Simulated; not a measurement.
`[CH3][Zn][Te][GeH2][F]` + `O[SiH3]` → `[F][GeH2][O][SiH3]` + `[CH3][Zn][TeH]`  (ligand exchange at a Ge–Te bond)

Computed with an electronic-structure code on PBE0-D4/def2-TZVP structures; ΔE is electronic, products minus reactants. CCSD(T)/CBS is the MP2 limit (def2-TZVPP, def2-QZVPP) plus CCSD(T) − MP2 in def2-TZVPP, frozen cores. DFT in def2-TZVPP. B3LYP here is the variant with VWN-RPA as its local correlation; programs differ in this. Elements past krypton have def2 core potentials. For Ge, Te outer-core shells are correlated without core-valence functions, which leaves a few kJ/mol of doubt a bond. Scalar relativity is left out up to krypton. One conformer a species, not always the lowest.

`[CH3][Zn][Te][GeH2][F]`:

Z-matrix (Å, degrees):
```
C
Zn 1 1.945
H 1 1.092 2 109.2
H 1 1.091 2 111.0 3 120.1
H 1 1.092 2 110.5 3 -119.5
Te 2 2.541 1 168.7 3 -166.6
Ge 6 2.513 2 78.6 1 179.8
F 7 1.788 6 100.4 2 -0.0
H 7 1.537 6 116.8 2 -111.7
H 7 1.537 6 116.8 2 111.7
```

`O[SiH3]`:

Z-matrix (Å, degrees):
```
Si
O 1 1.648
H 1 1.489 2 111.7
H 1 1.489 2 111.7 3 120.9
H 1 1.481 2 105.9 3 -119.6
H 2 0.957 1 117.9 3 -60.5
```

`[F][GeH2][O][SiH3]`:

Z-matrix (Å, degrees):
```
Ge
O 1 1.752
F 1 1.735 2 106.4
H 1 1.532 2 110.5 3 -115.0
H 1 1.527 2 107.7 3 115.2
Si 2 1.642 1 135.5 3 55.0
H 6 1.489 2 110.4 1 32.0
H 6 1.484 2 107.8 1 151.5
H 6 1.484 2 110.6 1 -88.7
```

`[CH3][Zn][TeH]`:

```xyz
7

C     0.755   -0.150    1.165
Zn   -0.451    0.299   -0.291
Te   -2.000    0.879   -2.156
H     0.196   -0.522    2.026
H     1.456   -0.924    0.848
H     1.327    0.728    1.473
H    -1.283   -0.311   -3.065
```

```tsv
level	ΔE (kcal/mol)
LDA (SPW92)	10.0
r2SCAN-D4	8.5
B3LYP-D4	7.0
PBE0	8.9
```

Q: What does CCSD(T)/CBS give? (Estimate.)

A: the program gave: +8.0 kcal/mol. The listed levels differ from it by 2.0, 0.5, -1.0, 0.9 kcal/mol.

Largest T1 diagnostic among the species: 0.013.

In def2-TZVPP, CCSD(T) changes the Hartree–Fock value by +3.6 kcal/mol (the triples alone add +0.8 kcal/mol) and MP2 changes it by +5.0 kcal/mol. At CCSD(T), def2-SVP lies −1.5 kcal/mol from the extrapolated value and def2-TZVPP −2.1 kcal/mol. The D4 term adds +1.2 kcal/mol with B3LYP and +0.6 kcal/mol with PBE0; it sums over pairs of atoms, weighted by their polarisabilities, and B3LYP, whose exchange is more repulsive, gets the larger term.

CCSD(T)/CBS has its own doubt, a few kJ/mol and more with outer-core shells, so smaller differences from it don't rank the levels.

Wall-clock times of runs on species here (6 to 10 atoms): PBE0-D4/def2-TZVPP single point (4 runs), 1 to 2.6 s each on 2 to 4 threads, plus one NVIDIA H100 GPU for one of the runs; B3LYP-D4/def2-TZVPP single point (4 runs), 1.2 to 3.8 s each on 2 to 4 threads, plus one NVIDIA H100 GPU for one of the runs; PBE0-D4/def2-TZVP relaxation (4 runs), 6 to 87 s each on 2 to 4 threads, plus one NVIDIA H100 GPU for one of the runs; PBE0-D4/def2-TZVP vibrational analysis (4 runs), 22 to 96 s each on 2 to 4 threads, plus one NVIDIA H100 GPU for one of the runs. They ran on AMD EPYC 7R13 or Arm Neoverse V2 (where recorded). Some hosts and some GPUs were shared, so the times are rough. The program was a development build.
